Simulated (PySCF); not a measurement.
Work out the structure from these simulated measurements.

Formula: C6H12O.

- Dipole: 1.17 D [CAM-B3LYP/def2-SVPD]
- UV, strongest line: among the 8 lowest singlet transitions: S4 at 7.77 eV (160 nm, f = 0.395) [TDDFT CAM-B3LYP/def2-SVPD]
- UV, first state: lowest singlet excitation: 7.04 eV (176 nm, f = 0.090) [TDDFT CAM-B3LYP/def2-SVPD]
- 1H NMR: chemical shifts (computed TMS as zero) by class: 6.40 (1 H), 5.46 (1 H), 5.35 (1 H), 4.16 (2 H), 3.41 (2 H), 1.73 (2 H), 0.94 (3 H) ppm [GIAO PBE0/pcSseg-1]
- NMR, other nuclei: isotropic shieldings of nuclei other than C and H, by class: 283 (1 O) ppm [GIAO PBE0/pcSseg-1]
- 13C NMR: chemical shifts (computed TMS as zero) by class: 146.8 (1 C), 120.6 (1 C), 79.2 (1 C), 78.5 (1 C), 27.9 (1 C), 11.6 (1 C) ppm [GIAO PBE0/pcSseg-1]
- Polarisability: 80.5 au [CAM-B3LYP/def2-SVPD]
- Triplet: lowest triplet excitation (Tamm–Dancoff): 4.48 eV [TDA CAM-B3LYP/def2-SVPD]
- Rotational structure: rotational constants A, B, C: 13.598, 0.856, 0.839 GHz [GFN2-xTB]

Electronic properties: PySCF, gas phase, density fitting. Levels stand in brackets. One conformer (not necessarily the lowest) at the GFN2-xTB geometry, without solvent, vibrations or thermal averaging. NMR classes are plain means over equivalent atoms (diastereotopic ones count apart unless rotation or inversion swaps them), as if these changed places fast.

Question: Give a SMILES that accounts for the data.

Answer: Numbering: `[CH2:1]=[CH:2][CH2:3][O:4][CH2:5][CH2:6][CH3:7]`. Its formula, C6H12O, gives 1 degree of unsaturation: 0 rings and 1 π bond in the structure found. 6 carbons fall into 6 classes; from least to most shielded: alkene CH carbon [C2] (146.8 ppm), terminal =CH2 carbon [C1] (120.6 ppm), sp3 carbon bound to oxygen [C3] (79.2 ppm), sp3 carbon bound to oxygen [C5] (78.5 ppm), chain CH2 carbon [C6] (27.9 ppm), methyl carbon [C7] (11.6 ppm). Hydrogen classes from least to most shielded: 1 H on an alkene CH carbon, C2 (6.40 ppm), 1 H on a terminal =CH2 carbon, C1 (5.46 ppm), 1 H on a terminal =CH2 carbon, C1 (5.35 ppm), 2 H on an sp3 carbon bound to oxygen, C3 (4.16 ppm), 2 H on an sp3 carbon bound to oxygen, C5 (3.41 ppm), 2 H on a chain CH2 carbon, C6 (1.73 ppm), 3 H on a methyl carbon, C7 (0.94 ppm). The other shieldings belong to: 283 ppm, ether oxygen [O4]. The optimised geometry has point group C1 and is an asymmetric top. Structure: `C(COCC=C)C`. Computed isomers that give other values at the same levels: `C=C(OC)C(C)C` (13C chemical shifts (computed TMS as zero) by class: 177.7 (1 C), 81.3 (1 C), 55.9 (1 C), 41.4 (1 C), 23.1 (2 C) ppm); `C=CCCOCC` (lowest singlet excitation: 6.75 eV (184 nm, f = 0.171)); `C=COCCCC` (rotational constant A: 10.715 GHz; this holds for the one conformer computed). The assignments are read from this structure; whether some other isomer fits the data as well wasn't checked.

The values belong to the conformer `[CH2:1]=[CH:2][CH2:3][O:4][CH2:5][CH2:6][CH3:7]`: C1–C2–C3–O4 137°, C2–C3–O4–C5 179°, C3–O4–C5–C6 177°, O4–C5–C6–C7 -178°.

Wall time of the runs with 19 atoms in the input: PBE0/pcSseg-1 NMR shielding (2 runs), 19 to 35 s each; TDDFT B3LYP/def2-SVPD, 46 s; TDDFT CAM-B3LYP/def2-SVPD (2 runs), 52 to 57 s each. They ran on one thread of Arm Neoverse V2 (where recorded). Each time covers all that its run computed. Some hosts were shared with other jobs, which can slow a run.
